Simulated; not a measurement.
Hg77+, 3 electrons, occupied as [He] 2s0.75 2p0.25 (fractional occupations, a model configuration).

Calculated with a radial shooting solver on a logarithmic mesh with Libxc functionals: scalar-relativistic Kohn-Sham, RPBE, spin-polarised, spherical densities, finite nucleus; open shells are filled with parallel spins first (spin-orbit coupling, left out, can overturn this in heavy ions); Fermi nuclear charge, rms radius 5.4648 fm.

Energy parts (eV):
part                      energy
total                 -213717.17
kinetic                260482.71
electron-nucleus      -476748.67
Hartree                  4392.73
exchange-correlation    -1843.94

Orbitals (lengths in bohr, moments of r in powers of bohr; <r^-3> diverges for s and p1/2):
| orbital | occ. | eigenvalue (eV) | <r> | <r^-3> |
|---|---|---|---|---|
| 1s up | 1 | -93415.87 | 0.01652 | - |
| 1s down | 1 | -93387.67 | 0.01652 | - |
| 2s up | 0.75 | -23454.06 | 0.06696 | - |
| 2p up | 0.25 | -21626.48 | 0.05978 | 30150 |

The highest occupied level is 2p up at -21626 eV. The spin density at the nucleus is 122838 e/bohr^3 (1s 117, 2s 122722). Summed over all electrons, <r^2> = 0.005810 bohr^2, which gives a Langevin (diamagnetic) susceptibility term of -0.0046 x 10^-6 cm^3/mol. The electron density at the nucleus is 2.252e+06 e/bohr^3 (large components only). The density falls to 0.001 e/bohr^3 at r = 0.25 bohr. Spin moment in Bohr magnetons: 1.

Run on one thread of a shared host, so times are rough (Arm Neoverse N1): 0.09 s of CPU time, 0.09 s wall, 13 iterations on 2189 mesh points.
